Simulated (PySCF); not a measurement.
Highest occupied level (eV) of eight silicon and germanium compounds: PBE beside M06-2X, computed with PySCF for isolated molecules in the bases named; differences from unrounded values. The eight are the first of their class met in an unordered collection, after screening for sound electronic states; none was chosen by its value. Each molecule has one DFT geometry for both levels.

```csv
molecule,basis,M06-2X,PBE,difference
"C2H3F2NOSi, SMILES C[Si](F)(F)N=C=O",def2-TZVP,-10.71,-7.84,2.87
"C₂H₄ClNOSi, SMILES O[Si@@]1(Cl)C=NC1",def2-TZVP,-8.63,-6.00,2.63
"Si(F)2(OH)(OMe) (CH4F2O2Si), SMILES CO[Si](O)(F)F",def2-TZVP,-10.65,-7.36,3.29
"C₃H₈ClFSi, SMILES F[Si@@H](CCC)Cl",def2-TZVP,-9.87,-7.30,2.56
"1,2,2-trisilylethylsilane (C₂H₁₄Si₄), SMILES [SiH3]C([SiH3])C([SiH3])[SiH3]",def2-TZVP,-9.04,-6.89,2.14
"C3H10FNSi, SMILES CC(C)(F)[SiH2]N",def2-TZVP,-8.49,-5.79,2.70
"Si(F)(Cl)(Br)(OH) (BrClFHOSi), SMILES O[Si](F)(Cl)Br",def2-TZVP,-10.35,-7.73,2.62
"C₂H₄ClFOSi, SMILES C(C[Si@@H](F)Cl)=O",def2-TZVP,-9.46,-6.22,3.24
```

PBE lies below M06-2X in 0 and above it in 8 of the eight; the mean signed difference is 2.76 and the largest 3.29 eV.
